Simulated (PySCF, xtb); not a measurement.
C3H5N2, SMILES c1c[nH]c[nH+]1, charge +1.

Harmonic wavenumbers (cm⁻¹) from xtb with GFN2-xTB at its own minimum, in rising order: 603, 605, 739, 760, 798, 826, 835, 856, 877, 1049, 1072, 1109, 1117, 1193, 1219, 1387, 1389, 1479, 1530, 3156, 3179, 3194, 3401, 3410.

Task: What does PySCF 2.14.0 with PBE-D3(BJ)/def2-SVP give at its own minimum? (The exact figures need the calculation; the answer reports its results.)

Result: 617, 623, 689, 715, 735, 826, 866, 891, 911, 1043, 1075, 1119, 1153, 1196, 1293, 1431, 1443, 1535, 1583, 3221, 3223, 3237, 3517, 3525. Paired by order, the mean absolute difference is 42 cm⁻¹ and the zero-point energies are 51.2 and 52.1 kcal/mol.
